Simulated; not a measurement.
A nudged elastic band was laid between two geometries of CH4BF + H2S (10 atoms, charge 0, multiplicity 1).

Level of theory: RHF/def2-SVP.

* movable images: 5
* climbing image: yes
* spring: 5.0 eV/Å²
* optimiser: quadratic models (default)
* start path: through a guess of the saddle point
* force threshold: 0.05 eV/Å
* iteration limit: 60
* end points: relaxed

Image 0:

```xyz
10
Properties=species:S:1:pos:R:3
B -0.230 -0.465 0.009
H -0.423 -0.990 1.073
F 1.031 -0.205 -0.296
C -1.376 -0.166 -1.021
H -1.790 -1.118 -1.375
H -2.198 0.367 -0.536
H -1.037 0.406 -1.885
S -0.028 2.670 1.629
H 1.178 2.495 1.082
H 0.300 2.071 2.777
```

Image 6:

```xyz
10
Properties=species:S:1:pos:R:3
B 0.026 0.777 -0.647
H -0.548 -0.503 3.781
F 1.186 0.299 -1.068
C -1.308 0.111 -1.139
H -1.319 -0.940 -0.837
H -2.208 0.592 -0.759
H -1.336 0.125 -2.232
S 0.040 2.197 0.489
H 1.363 2.351 0.578
H -0.467 0.056 3.292
```

(1) Which bonds break or form, and what moves?

(2) What energy profile does the band end with?

(3) What is the geometry of the highest image?

Answers

(1) Bonds broken: B1–H2, S8–H10. Bonds formed: B1–S8, H2–H10. CH4BF + H2S becomes CH4BFS + H2.

(2) The run converged. The highest image is number 2 of 0 to 6, 1.87 eV above the first end and 2.15 eV above the last; the last end lies 0.29 eV below the first. Neighbouring images differ by up to 1.8 eV, so the band resolves the path poorly. A vibrational analysis at the climbing image gives one clearly imaginary mode, 1417i cm⁻¹: a first-order saddle point. The orbitals stay closed-shell, which can raise the energy where a bond breaks towards radicals; this wasn't checked here.

```csv
image,path coordinate (Å),energy (eV),B1–H2 (Å),S8–H10 (Å),B1–S8 (Å)
0,0.00,0.00,1.20,1.34,3.53
1,1.31,0.12,1.20,1.33,3.10
2,2.62,1.87,1.33,1.64,2.12
3,3.67,0.09,2.25,2.54,1.84
4,4.73,-0.25,3.06,3.29,1.82
5,5.78,-0.28,3.93,3.55,1.82
6,6.84,-0.29,4.65,3.56,1.82
```

(3) 
```xyz
10
Properties=species:S:1:pos:R:3
B -0.102 0.230 0.230
H -0.417 -0.279 1.419
F 1.147 -0.159 -0.074
C -1.310 0.053 -0.774
H -1.451 -1.005 -1.007
H -2.252 0.437 -0.377
H -1.096 0.578 -1.708
S -0.037 2.238 0.913
H 1.245 2.224 1.286
H -0.299 0.749 1.549
```

Run time: 2 min on 1 thread of Arm Neoverse V2 (shared host), peak memory 0.17 GiB.
